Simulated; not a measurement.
Reactions of C₃H₉ClInN, SMILES `CC(C)[NH][InH][Cl]`.

Program: an electronic-structure code. Geometries: PBE0-D4/def2-TZVP. ΔE: electronic, gas phase. CBS: MP2 limit from def2 TZ/QZ plus the TZ coupled-cluster correction, frozen cores. This one scheme is used for every species. Functionals use def2-TZVPP. B3LYP here is the variant with VWN-RPA as its local correlation; programs differ in this. Elements past krypton have def2 core potentials. For Ge, In outer-core shells are correlated without core-valence functions, which leaves a few kJ/mol of doubt a bond. Scalar relativity is left out up to krypton. Each species was taken in one conformer, which may not be the lowest.

| reaction | CCSD(T)/CBS(def2) (eV) |
| --- | --- |
| `CC(C)[NH][InH][Cl]` + `[NH2][Ge]([Cl])([Cl])[Cl]` → `CC(C)[NH][Ge]([Cl])([Cl])[Cl]` + `[NH2][InH][Cl]` | -0.03 |
| `CC(C)[NH][InH][Cl]` + `CN[SiH2]Cl` → `CC(C)N(C)[SiH2]Cl` + `[NH2][InH][Cl]` | -0.03 |
| `CC(C)[NH][InH][Cl]` + `CCO` → `CC[O][InH][Cl]` + `CC(C)N` | -0.14 |
| `CC(C)[NH][InH][Cl]` + `CCNC` → `CC[N](C)[InH][Cl]` + `CC(C)N` | ? |
| `CC(C)[NH][InH][Cl]` + H₂O → `[OH][InH][Cl]` + `CC(C)N` | -0.09 |

(1) Fill in the missing values. (An estimate is asked.)

Largest T1 diagnostic: 0.015, for `[OH][InH][Cl]`.

## Answers

(1) Computed: `CC(C)[NH][InH][Cl]` + `CCNC` → `CC[N](C)[InH][Cl]` + `CC(C)N`: +0.03 eV.

Wall times of runs on species here: PBE0-D4/def2-TZVP vibrational analysis (10 runs), 0.8 s to 6.7 min each. They ran on 2 to 5 threads of various AMD EPYC, Arm Neoverse and Intel Xeon processors (where recorded), plus one NVIDIA H100 GPU for one of the runs. Some shared hosts and GPUs; development build.
